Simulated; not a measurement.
A made-up structure of CH$_{3}$AlOS, closed shell:

```
7
angstrom
C -0.0529 -1.7302 0.3870
Al 0.9870 -0.3592 0.3151
O -0.5576 0.6891 -0.2904
S -1.4309 -0.8805 -0.1331
H -0.5360 1.0245 -1.2003
H -0.8913 1.3735 0.3105
H 2.5208 -0.2451 0.6500
```

It is relaxed with PBE-D4/def2-SVP and then PBE0-D4/def2-TZVP. Atoms count as bonded within 1.22 times the sum of their covalent radii (H–H: 0.88 Å). The end point is not checked to be a true minimum.

(1) Does its bonding change? (A judgement: the text doesn't fix the answer.)

## Answers

(1) The calculation gives: Yes. Formed: none; broken: Al2–S4, O3–S4.

Where it ends: The first stage lowers the energy by 5.66 eV in 15 steps. It ends as CH₃AlOS ([OH2][AlH][C][S]):
```csv
atom,x (Å),y (Å),z (Å)
C1,-0.5703,-1.4244,0.3083
Al2,1.0495,-0.5126,-0.2079
O3,0.1379,1.2956,-0.5161
S4,-1.7311,-2.4489,0.1558
H5,-0.6591,1.2445,-1.0561
H6,-0.1000,1.7191,0.3167
H7,1.9122,-0.0012,1.0380
```

Labels in which every atom is bracketed show which atoms are joined, not bond orders.

For scale, one of the runs: PBE0-D4/def2-TZVP relaxation, 154 basis functions, launched by `dft run in.yaml --threads 2 --pin off --events-out ev --progress --plain --max-ram 4352MiB`. The run took about 31 s on 2 CPU threads of an Arm Neoverse V2 (shared host).
